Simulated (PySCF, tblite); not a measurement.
Isomers of C8H13P, one GFN2-xTB conformer each. Single-point energies are computed at PBE0/pcSseg-1 (PySCF, gas phase, no added dispersion term), electronic only.

```json
{"SMILES": "C#CP1CCCCCC1", "GFN2-xTB relative energy (kJ/mol)": "59.1"}
{"SMILES": "CCC(C)=C=PC1CC1", "GFN2-xTB relative energy (kJ/mol)": "119.4"}
{"SMILES": "C=CC1=CCCP1CC", "GFN2-xTB relative energy (kJ/mol)": "0.0"}
{"SMILES": "C=CP=C=C(C)C(C)C", "GFN2-xTB relative energy (kJ/mol)": "136.0"}
{"SMILES": "CCCP1C=CCC=C1", "GFN2-xTB relative energy (kJ/mol)": "9.7"}
{"SMILES": "C1=CP1C1CCCCC1", "GFN2-xTB relative energy (kJ/mol)": "67.9"}
```

Conformers: `[CH:1]#[C:2][P:3]1[CH2:4][CH2:5][CH2:6][CH2:7][CH2:8][CH2:9]1` with C2–P3–C4–C5 -175°, P3–C4–C5–C6 -35°, C4–C5–C6–C7 -54°, C5–C6–C7–C8 101°; `[CH3:1][CH2:2][C:3]([CH3:4])=[C:5]=[P:6][CH:7]1[CH2:8][CH2:9]1` with C1–C2–C3–C4 -84°, C5–P6–C7–C8 -147°; `[CH2:1]=[CH:2][C:3]1=[CH:4][CH2:5][CH2:6][P:7]1[CH2:8][CH3:9]` with C1–C2–C3–C4 -179°, C6–P7–C8–C9 85°, C3–C4–C5–C6 -13°, C4–C5–C6–P7 18°, C5–C6–P7–C8 80°, C2–C3–P7–C6 -171°; `[CH2:1]=[CH:2][P:3]=[C:4]=[C:5]([CH3:6])[CH:7]([CH3:8])[CH3:9]` with C1–C2–P3–C4 178°, C4–C5–C7–C8 31°; `[CH3:1][CH2:2][CH2:3][P:4]1[CH:5]=[CH:6][CH2:7][CH:8]=[CH:9]1` with C1–C2–C3–P4 64°, C2–C3–P4–C5 82°, C3–P4–C5–C6 134°, C5–C6–C7–C8 -37°, C6–C7–C8–C9 37°, C3–P4–C9–C8 -135°; `[CH:1]1=[CH:2][P:3]1[CH:4]1[CH2:5][CH2:6][CH2:7][CH2:8][CH2:9]1` with C2–P3–C4–C5 112°, C1–C2–P3–C4 -94°, P3–C4–C5–C6 178°, C4–C5–C6–C7 -58°, C5–C6–C7–C8 57°.

Question: What does PBE0/pcSseg-1 give for the same structures?

Answer: 
```csv
SMILES,PBE0/pcSseg-1 E (Eh),PBE0/pcSseg-1 (kJ/mol),GFN2-xTB (kJ/mol),point group
C=CC1=CCCP1CC,-653.43111,0.0,0.0,C1
CCCP1C=CCC=C1,-653.42555,14.6,9.7,C1
C1=CP1C1CCCCC1,-653.39866,85.2,67.9,C1
C#CP1CCCCCC1,-653.39605,92.0,59.1,C1
C=CP=C=C(C)C(C)C,-653.38366,124.6,136.0,C1
CCC(C)=C=PC1CC1,-653.37822,138.9,119.4,C1
```

Both levels put the same isomer lowest; measured from each level's own lowest isomer, the values differ by up to 32.9 kJ/mol (C#CP1CCCCCC1: 59.1 against 92.0). As drawn, the highest has a three-membered ring and cumulated double bonds, which the lowest lacks. Neighbours about 10 kJ/mol apart or less (C1=CP1C1CCCCC1 and C#CP1CCCCCC1) can change places with a better method, another conformer or zero-point energy.

Question: Which frontier levels, dipoles and rotational constants go with these structures?

Answer: 
| SMILES | HOMO (eV, PBE0/pcSseg-1) | LUMO (eV) | dipole (D) | A, B, C (MHz) |
| --- | --- | --- | --- | --- |
| C=CC1=CCCP1CC | -6.27 | -0.74 | 1.64 | 1669, 1298, 859.7 |
| CCCP1C=CCC=C1 | -6.15 | 0.10 | 1.13 | 3342, 804.8, 723.3 |
| C1=CP1C1CCCCC1 | -6.39 | -0.26 | 1.48 | 3156, 832.6, 735.1 |
| C#CP1CCCCCC1 | -6.63 | 0.36 | 1.53 | 2463, 1018, 805.4 |
| C=CP=C=C(C)C(C)C | -6.61 | -1.32 | 1.89 | 2127, 702.1, 663.5 |
| CCC(C)=C=PC1CC1 | -6.64 | -0.88 | 1.73 | 3043, 578.4, 546.8 |

Question: What happens when harmonic zero-point energies from GFN2-xTB frequencies are added?

Answer: 
| SMILES | ZPE (kJ/mol) | electronic (kJ/mol) | with ZPE (kJ/mol) |
| --- | --- | --- | --- |
| C=CC1=CCCP1CC | 484.2 | 0.0 | 0.0 |
| CCCP1C=CCC=C1 | 486.5 | 14.6 | 16.9 |
| C1=CP1C1CCCCC1 | 492.8 | 85.2 | 93.7 |
| C#CP1CCCCCC1 | 490.9 | 92.0 | 98.7 |
| C=CP=C=C(C)C(C)C | 481.1 | 124.6 | 121.5 |
| CCC(C)=C=PC1CC1 | 485.8 | 138.9 | 140.4 |

The zero-point energies span 11.7 kJ/mol. The order is unchanged.

Wall times with 22 atoms in the input, where recorded: PBE0/pcSseg-1 NMR shielding in PySCF (6 runs), 38 s to 3.2 min each. They ran on one thread of various Arm Neoverse and Intel Xeon processors (where recorded). Each time covers all that its run computed. Some hosts were shared, so the times are rough.
